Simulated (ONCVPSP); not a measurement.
**Building the ONCV potential for Gd (PBEsol, scalar-relativistic).**

The input file (ONCVPSP 4.0.1):

```
# ATOM AND REFERENCE CONFIGURATION
# atsym  z   nc   nv     iexc    psfile
  Gd 64.00   10    4  -116133      upf
#
#   n    l    f
    1    0    2.00
    2    0    2.00
    2    1    6.00
    3    0    2.00
    3    1    6.00
    3    2   10.00
    4    0    2.00
    4    1    6.00
    4    2   10.00
    5    0    2.00
    4    3    7.00
    5    1    6.00
    5    2    1.00
    6    0    2.00
#
# PSEUDOPOTENTIAL AND OPTIMIZATION
# lmax
    3
#
#   l,   rc,      ep,       ncon, nbas, qcut
    0    2.70    0.00    4    8    2.80
    1    2.05    0.00    4    8    6.20
    2    2.85    0.00    4    9    4.40
    3    0.90    0.00    3    7   22.40
#
# LOCAL POTENTIAL
# lloc, lpopt,  rc(5),   dvloc0
    3    5    0.90    0.00
#
# VANDERBILT-KLEINMAN-BYLANDER PROJECTORs
# l, nproj, debl
    0    2    2.80
    1    2    2.10
    2    3    2.10
    3    0    0.50
#
# MODEL CORE CHARGE
# icmod, fcfact, rcfact
    1    0.55    0.00
#
# LOG DERIVATIVE ANALYSIS
# epsh1, epsh2, depsh
   -3.00    5.00    0.02
#
# OUTPUT GRID
# rlmax, drl
    6.00    0.01
#
# TEST CONFIGURATIONS
# ncnf
    4
# nvcnf
#   n    l    f
    4
    4    3    7.00
    5    1    6.00
    5    2    1.00
    6    0    1.00
#
    4
    4    3    7.00
    5    1    6.00
    5    2    1.00
    6    0    0.00
#
    4
    4    3    7.00
    5    1    6.00
    5    2    0.00
    6    0    0.00
#
    4
    4    3    8.00
    5    1    6.00
    5    2    0.00
    6    0    1.00
#
```

Command:

```bash
oncvpsp.x < Gd.dat > Gd.out
```

Output (shortened: citation, most of the input echo, consistency checks and plot data are left out):

```
ONCVPSP  (Optimized Norm-Conservinng Vanderbilt PSeudopotential)
scalar-relativistic version 4.0.1

#   n    l    f        energy (Ha)
    1    0    2.00    -1.8405542E+03
    2    0    2.00    -3.0391190E+02
    2    1    6.00    -2.7047237E+02
    3    0    2.00    -6.7366874E+01
    3    1    6.00    -5.7009539E+01
    3    2   10.00    -4.3333545E+01
    4    0    2.00    -1.3560303E+01
    4    1    6.00    -1.0145835E+01
    4    2   10.00    -5.4240227E+00
    5    0    2.00    -1.8288604E+00
    4    3    7.00    -3.2090848E-01
    5    1    6.00    -1.0023487E+00
    5    2    1.00    -9.3888334E-02
    6    0    2.00    -1.5246385E-01

Reference configufation results
  iterations    33
  all-electron total energy (Ha)   -1.12672757D+04

Begin loop to  construct optimized pseudo wave functions
and semi-local pseudopoentials for all angular momenta

   Wellstate for l =  0  n =  8
     eigenvalue =   2.6475
     asymptotic potential =   3.1475
     half-point radius =  4.1992

Calculating optimized projector #   1

 for l=   0

    Fraction of norm inside rc  0.163319
    Optimizing pswf for qcut=   2.81 a_B^-1,  ecut=   3.94 Ha

optimize: ERROR ps0norm > uunorm, code will stop
```

The run stopped because the continuity conditions at rc already need more norm inside rc than the all-electron wave has, so norm conservation cannot be met.

The run took about 0.44 s on one core of a shared server CPU.
